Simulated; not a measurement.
Spin states of diboron tetrafluoride, started from a rough parent molecule geometry. Each multiplicity (1, 3) was relaxed separately from this start (or a copy with other small noise):

```xyz
6

F     -1.5703    -1.0129     0.4620
B     -0.8493    -0.0359    -0.0445
F     -1.6176     0.8555    -0.6367
B      0.8622     0.0393     0.0411
F      1.6617    -0.8586    -0.4567
F      1.5133     1.0126     0.6348
```

Charge 0. Energies are electronic, without zero-point terms. Runs at multiplicity 5 are not shown (unconverged, doubtful or too high), so this orders the listed states alone. The multiplicity alone is fixed; the spatial state is the one that the search reached.

### Question
What spin state does PBE0/def2-TZVP (unrestricted) prefer here?

### Answer
Singlet < triplet. The singlet lies lowest; the triplet follows 102.9 kcal/mol above it.

| state | ΔE (kcal/mol) | <S²> | point group | bonding | Hessian |
|---|---|---|---|---|---|
| singlet | 0.0 | 0.00 | D2d | same bonds | very flat minimum (lowest mode 8 cm⁻¹; its symmetry is not resolved) |
| triplet | 102.9 | 2.00 | C2h | same bonds | minimum |

- singlet: Distances (Å): F1–B2 1.318, B2–F3 1.318, B2–B4 1.721, B4–F5 1.318, B4–F6 1.318; angles (°): F1–B2–F3 116.9, F1–B2–B4 121.6, F3–B2–B4 121.5, B2–B4–F5 121.6, B2–B4–F6 121.6, F5–B4–F6 116.9.
- triplet: Bond lengths (Å): F1–B2 1.314, B2–F3 1.314, B2–B4 1.973, B4–F5 1.314, B4–F6 1.314; angles (°): F1–B2–F3 125.5, F1–B2–B4 110.6, F3–B2–B4 110.5, B2–B4–F5 110.6, B2–B4–F6 110.5, F5–B4–F6 125.5.
